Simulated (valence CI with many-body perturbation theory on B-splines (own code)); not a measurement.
Mc¹⁰⁸⁺: magnetic and hyperfine properties of the levels

Calculated by valence CI with perturbative core correlation (CI+MBPT): five valence electrons over a frozen Dirac-Fock core [He], a basis of 11 s, 11 p, 10 d, 8 f, 5 g, 2 h functions for each j, with the one-electron correlation potential Σ1 (screened to all orders), the two-electron term Σ2, the three-electron term Σ3, Breit, model QED; selected single and double excitations, second order for the rest, scaled by the run's own slope (own B-spline code, finite nucleus).

No measured spectrum was set against this ion. As an estimate, large intervals hold to a few tenths of a per cent, small ones and those within an open d or f shell to about a per cent. Among the levels kept, up to 5200 cm⁻¹ of a level comes from second order outside the variational space, and about a tenth of that is noise between levels of different J, which matters for small intervals. The start configuration was taken from a lighter ion of the sequence.

A/g_I is the dipole constant over the nuclear g factor μ/I (μ in nuclear magnetons, uniformly magnetised nucleus), B/Q the quadrupole constant per barn. Both hold the static response of the core; the bare values leave it out. Large factors of s and p1/2 electrons are usually good to 5 to 10 %; those of open d and f shells near neutrality can be off by tens of per cent, and small factors of p3/2, d and f electrons come from cancelling terms and can be off by a factor of two or in sign, in half-filled shells by more. B is blank for J = 1/2, where it vanishes, and for nearly pure S terms. Energies count from the lowest level.

Levels are named by their leading jj configuration (3d3/2^4 stands for four electrons in 3d with j = 3/2), which in mixed levels can hold well under half, so a name can repeat and another be missing. Letters in brackets count levels of one name in rising energy.

| Level | E (eV) | g | A/g_I (MHz) | A/g_I bare | B/Q (MHz/b) | B/Q bare |
| --- | --- | --- | --- | --- | --- | --- |
| (2s^2 2p1/2^2 2p3/2) J=3/2 | 0 | 1.245 | 3640000 | 3700000 | 8070000 | 8080000 |
| (2s^2 2p1/2 2p3/2^2) J=3/2 | 12978 | 1.389 | -2.37e+07 | -2.35e+07 | 166000 | 166000 |
| (2s^2 2p1/2 2p3/2^2) J=5/2 | 12986 | 1.097 | 3.10e+07 | 3.10e+07 | -4480 | -4500 |
| (2s^2 2p1/2 2p3/2^2) J=1/2 | 13108 | 0.512 | 1.40e+08 | 1.40e+08 |  |  |
| (2s 2p1/2^2 2p3/2^2) J=5/2 | 13563 | 1.368 | 6.66e+07 | 6.61e+07 | 391000 | 391000 |
| (2s 2p1/2^2 2p3/2^2) J=1/2 | 13776 | 1.864 | 3.19e+08 | 3.16e+08 |  |  |
| (2s 2p1/2^2 2p3/2^2) J=3/2 | 13781 | 1.120 | -5.95e+07 | -5.87e+07 | -330000 | -330000 |
| (2s^2 2p1/2^2 3s) J=1/2 | 19762 | 1.944 | 9.13e+07 | 9.07e+07 |  |  |
| (2s^2 2p1/2^2 3p1/2) J=1/2 | 19942 | 0.603 | 4.31e+07 | 4.30e+07 |  |  |
| (2s^2 2p1/2^2 3p3/2) J=3/2 | 23773 | 1.294 | 1180000 | 1210000 | 2740000 | 2740000 |
| (2s^2 2p1/2^2 3d3/2) J=3/2 | 23922 | 0.759 | 654000 | 655000 | 514000 | 515000 |
| (2s^2 2p1/2^2 3d5/2) J=5/2 | 24659 | 1.164 | 205000 | 204000 | 456000 | 458000 |
| (2s^2 2p3/2^3) J=3/2 | 26186 | 1.240 | 3700000 | 3760000 | -8310000 | -8310000 |
| (2s 2p1/2 2p3/2^3) J=3/2 [a] | 26643 | 1.551 | 6.34e+07 | 6.28e+07 | -6230000 | -6240000 |
| (2s 2p1/2 2p3/2^3) J=5/2 | 26674 | 1.217 | 9.45e+07 | 9.39e+07 | -8570000 | -8580000 |
| (2s 2p1/2 2p3/2^3) J=3/2 [b] | 26836 | 0.918 | 4320000 | 4770000 | -3270000 | -3270000 |
| (2s 2p1/2 2p3/2^3) J=1/2 | 26841 | 1.288 | -1.48e+08 | -1.47e+08 |  |  |
| (2p1/2^2 2p3/2^3) J=3/2 | 27498 | 1.243 | 3480000 | 3670000 | -8150000 | -8160000 |
| (2s^2 2p1/2^2 4s) J=1/2 | 30612 | 1.971 | 3.64e+07 | 3.62e+07 |  |  |
| (2s^2 2p1/2^2 4p1/2) J=1/2 | 30678 | 0.632 | 1.76e+07 | 1.75e+07 |  |  |
| (2s^2 2p1/2^2 4p3/2) J=3/2 | 32250 | 1.312 | 526000 | 540000 | 1210000 | 1210000 |
| (2s^2 2p1/2^2 4d3/2) J=3/2 | 32309 | 0.777 | 285000 | 286000 | 245000 | 246000 |
| (2s^2 2p1/2^2 4d5/2) J=5/2 | 32625 | 1.180 | 129000 | 129000 | 213000 | 214000 |
| (2s^2 2p1/2^2 4f5/2) J=5/2 | 32645 | 0.836 | 78800 | 78900 | 67500 | 67800 |
| (2s^2 2p1/2^2 4f7/2) J=7/2 | 32786 | 1.123 | 34500 | 34500 | 67300 | 67500 |
| (2s^2 2p1/2 2p3/2 3s) J=3/2 [a] | 32801 | 1.607 | 4280000 | 4170000 | 5410000 | 5420000 |
| (2s^2 2p1/2 2p3/2 3s) J=5/2 | 32807 | 1.237 | 4.87e+07 | 4.86e+07 | 8080000 | 8090000 |
| (2s^2 2p1/2 2p3/2 3s) J=1/2 | 32819 | 1.251 | -7.14e+07 | -7.10e+07 |  |  |
| (2s^2 2p1/2 2p3/2 3s) J=3/2 [b] | 32825 | 0.875 | 3.32e+07 | 3.33e+07 | 4440000 | 4450000 |
| (2s^2 2p1/2 2p3/2 3p1/2) J=1/2 | 32967 | 1.696 | -5.52e+07 | -5.50e+07 |  |  |
| (2s^2 2p1/2 2p3/2 3p1/2) J=3/2 [a] | 32968 | 1.061 | 2.54e+07 | 2.55e+07 | 1580000 | 1580000 |
| (2s^2 2p1/2 2p3/2 3p1/2) J=5/2 | 32970 | 0.970 | 3.90e+07 | 3.90e+07 | 8040000 | 8050000 |
| (2s^2 2p1/2 2p3/2 3p1/2) J=3/2 [b] | 33103 | 1.242 | 6080000 | 6140000 | 8160000 | 8170000 |
| (2s 2p1/2^2 2p3/2 3s) J=5/2 | 33319 | 1.509 | 8.44e+07 | 8.37e+07 | 8150000 | 8160000 |
| (2s 2p1/2^2 2p3/2 3s) J=3/2 [a] | 33386 | 1.341 | 9.42e+07 | 9.34e+07 | 3960000 | 3960000 |
| (2s 2p1/2^2 2p3/2 3p1/2) J=5/2 | 33507 | 1.242 | 7.47e+07 | 7.41e+07 | 8080000 | 8090000 |
| (2s 2p1/2^2 2p3/2 3s) J=1/2 | 33512 | 0.799 | -1.31e+08 | -1.30e+08 |  |  |
| (2s 2p1/2^2 2p3/2 3p1/2) J=3/2 [a] | 33518 | 1.563 | 9.24e+07 | 9.16e+07 | 5520000 | 5530000 |
| (2s 2p1/2^2 2p3/2 3s) J=3/2 [b] | 33543 | 1.322 | -3.38e+07 | -3.33e+07 | 6080000 | 6080000 |
| (2s 2p1/2^2 2p3/2 3p1/2) J=1/2 | 33686 | 1.244 | -1.15e+08 | -1.14e+08 |  |  |

Timing: the run behind this took 1.7 min of wall time on one thread of Intel Xeon Platinum 8488C (Sapphire Rapids). The host was shared with other jobs, which can slow a run.
